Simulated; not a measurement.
The numbers below are computed, except where a source is named.
Removal energies from the protactinium ion Pa2+, [Rn] 5f2 7s1, by Delta-SCF beside the eigenvalue of the level emptied. Level of theory: scalar-relativistic Kohn-Sham, LDA (Slater exchange, Perdew-Wang correlation), spin-polarised, spherical densities, finite nucleus; Fermi nuclear charge, rms radius of each element as measured or else 0.836 A^(1/3) + 0.57 fm (a radial shooting solver on a logarithmic mesh with Libxc functionals). Open shells are filled with parallel spins first.

| removed from | final configuration | Delta-SCF (eV) | -eigenvalue (eV) |
|---|---|---|---|
| 7s | [Rn] 5f2 | 18.916 | 16.078 |
| 5f | [Rn] 5f1 7s1 | 23.539 | 17.262 |
| 6p | [Hg] 5f2 6p5 7s1 | 41.429 | 36.231 |
| 6s | [Xe] 4f14 5d10 5f2 6s1 6p6 7s1 | 65.623 | 59.674 |

Timing: 5 timed runs behind this took 0.42 to 0.44 s of wall time each (median 0.43 s), on one thread (processor not recorded).
